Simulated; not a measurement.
Neutral darmstadtium, configuration [Rn] 5f14 6d9 7s1 (a chosen configuration; the ground configuration is not known). All-electron calculation, scalar-relativistic Kohn-Sham, PBE, spin-unpolarised, spherical densities, point nucleus. Program: a radial shooting solver on a logarithmic mesh with Libxc functionals.

Normalised radial functions P(r) = r R(r), r in bohr:

```
   r/bohr * 5p (the largest magnitude, 1.66, reaches the edge; | marks zero)
 0.001004                             *
 0.001371                             *
 0.001873                             |*
 0.002559                             |*
 0.003496                             |*
 0.004776                             | *
 0.006524                             |  *
 0.008913                             |   *
  0.01218                             |     *
  0.01664                             |       *
  0.02273                             |        *
  0.03105                             |      *
  0.04242                             | *
  0.05795                        *    |
  0.07917                  *          |
   0.1082                     *       |
   0.1478                             |    *
   0.2019                             |               *
   0.2758                             |       *
   0.3798             *               |
   0.5188  *                          |
   0.7088           *                 |
   0.9683                       *     |
    1.323                            *|
    1.807                             *
    2.469                             *
    3.373                             *
    4.608                             *
    6.295                             *
      8.6                             *
```

5p: eigenvalue -446.98 eV, 3 radial nodes at r = 0.0467, 0.133, 0.309 bohr, <r> = 0.542 bohr, 90 % of the charge inside 0.767 bohr.

Cost: the run behind this took 0.35 s of wall time on one thread (processor not recorded).
